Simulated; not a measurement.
Species: Ar4+. Configuration: [Ne] 3s2 3p2. Method: non-relativistic Kohn-Sham, TPSS, spin-polarised, spherical densities, point nucleus; open shells are filled with parallel spins first; meta-GGA in the generalised Kohn-Sham scheme; computed with a radial shooting solver on a logarithmic mesh with Libxc functionals.

Local quantities along the radius. ELF = 1/(1 + alpha^2) is the electron localisation function; alpha = (tau - tau_W)/tau_unif compares the Pauli kinetic energy density with that of the uniform gas (summed over spins).

```
   r/bohr * ELF (the largest magnitude, 1, reaches the edge; | marks zero)
 0.003977 |                                                      *
 0.004485 |                                                      *
 0.005016 |                                                      *
 0.005656 |                                                      *
 0.006377 |                                                      *
 0.007132 |                                                      *
 0.008042 |                                                      *
 0.009067 |                                                      *
  0.01014 |                                                      *
  0.01143 |                                                      *
  0.01279 |                                                      *
  0.01442 |                                                      *
  0.01626 |                                                      *
  0.01819 |                                                      *
   0.0205 |                                                      *
  0.02312 |                                                      *
  0.02586 |                                                      *
  0.02916 |                                                      *
  0.03287 |                                                      *
  0.03677 |                                                      *
  0.04146 |                                                      *
  0.04674 |                                                      *
  0.05228 |                                                     *
  0.05895 |                                                    *
  0.06646 |                                                   *
  0.07434 |                                                *
  0.08382 |                                           *
   0.0945 |                                  *
   0.1057 |                         *
   0.1192 |                 *
   0.1333 |             *
   0.1503 |            *
   0.1695 |               *
   0.1895 |                     *
   0.2137 |                              *
    0.241 |                                     *
   0.2695 |                                          *
   0.3039 |                                             *
   0.3426 |                                              *
   0.3832 |                                              *
   0.4321 |                                             *
   0.4872 |                                        *
   0.5449 |                             *
   0.6144 |              *
   0.6927 |      *
   0.7748 |     *
   0.8736 |           *
    0.985 |                          *
    1.102 |                                         *
    1.242 |                                               *
    1.389 |                                                *
    1.567 |                                               *
    1.766 |                                             *
    1.976 |                                       *
    2.228 |                             *
    2.511 |               *
    2.809 |     *
    3.167 | *
    3.571 *
    3.994 *
    4.504 *
```

On this mesh the ELF has minima near r = 0.15, 0.77 bohr, which separate the shells, and maxima near 0.34 (0.86), 1.4 (0.89).

Timing: the run behind this took 0.14 s (wall time) on one thread of Arm Neoverse N1. The host was shared, so the time is rough.
